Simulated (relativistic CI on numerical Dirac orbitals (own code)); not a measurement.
Method of calculation: Dirac-Coulomb-Breit CI, orbitals from a KLI potential per configuration, model QED (radiative potential, 1s self-energy scaled to tabulated hydrogen-like ionisation energies), valence Slater integrals scaled by 0.85, P86 correlation energy added to each configuration (own radial code, finite nucleus).

CI space (outside the closed core [Xe] 4f14 5d10): 6s²6p⁵, 6s²6p⁴6d, 6s6p⁶, 6s²6p⁴5f, 6s²6p⁴6f, 6s²6p⁴7s, 6s6p⁵6d, 6s²6p⁴7p, 6s²6p³5f6d, 6s²6p⁴7d, 6s6p⁵6f, 6s²6p⁴8s, 6s²6p⁴8p, 6s6p⁵5f, 6s²6p⁴5g, 6s²6p⁴7f, 6s²6p⁴8d, 6s²6p⁴9s, 6s²6p⁴9p, 6s²6p³5f7s, 6s²6p³6d6f, 6p⁶7s, 6s6p⁴5f², 6s²6p³5f5g, 6s6p⁵7s, 6s6p⁴6d7s, 6s²6p³6d², 6s²6p²6d³, 6s²6p²5f6d², 6s²6p²6d²6f, 6s²6p²6d²7s, 6s6p³6d³, 6p⁵5f², 6p⁴5f²6d, 6p⁴5f³, 6p⁴5f²6f, 6p⁴5f²7s. Double excitations out of closed p, d and f shells are left out; levels of such configurations are missing from the list, as are those of other unlisted configurations, and high levels can miss mixing partners. These lack a partner that the ground configuration has and come out too high: 6s²6p⁴7p, 6s²6p⁴7d, 6s6p⁵6f, 6s²6p⁴8s, 6s²6p⁴8p.

At this charge configurations can still be misplaced by up to about 7 % of their energy. Levels and lines within the n = 5 or 6 shells can be off by up to 10 % or somewhat more, and those that change n by about 2 %, since core polarisation is missing. Levels that differ in their count of f electrons can be misplaced by several ten thousand cm⁻¹, since the correlation energy of f electrons is missing or only estimated; rates across such gaps can be off by orders of magnitude.

Outline of the computed level scheme of Ac V. Lowest level of each configuration: 6s²6p⁵ ²P°3/2 at 0.0000 eV; 6s²6p⁴5f ⁴F°5/2 at 18.6400 eV; 6s²6p⁴6d ⁴D3/2 at 19.3967 eV; 6s²6p⁴7s ⁴P5/2 at 23.0798 eV; 6s6p⁶ ²S1/2 at 24.7406 eV.

Some strong electric-dipole decays among the lowest 45 levels: 6s²6p⁴7s ²P3/2 → 6s²6p⁵ ²P°3/2 (2.1e+10 s⁻¹); 6s²6p⁴7s ⁴P5/2 → 6s²6p⁵ ²P°3/2 (1.7e+10 s⁻¹); 6s²6p⁴7s ²S1/2 → 6s²6p⁵ ²P°3/2 (8.4e+09 s⁻¹); 6s²6p⁴6d ²D3/2 → 6s²6p⁵ ²P°3/2 (3.7e+09 s⁻¹); 6s²6p⁴6d ⁴F5/2 → 6s²6p⁵ ²P°3/2 (2.6e+09 s⁻¹); 6s²6p⁴7s ⁴P5/2 → 6s²6p⁵ ²P°3/2 (2.5e+09 s⁻¹); 6s²6p⁴6d ²P1/2 → 6s²6p⁵ ²P°3/2 (1.9e+09 s⁻¹); 6s²6p⁴6d ²D3/2 → 6s²6p⁵ ²P°3/2 (4.7e+08 s⁻¹).

LS names give the leading component of a level, which can be under half, so a name can repeat, a term be missing and a line seem to break the LS rules.

Cost: the calculation behind this took 17 s of wall time on one thread of Intel Xeon Platinum 8375C (Ice Lake). The host was shared with other jobs, which can slow a run.
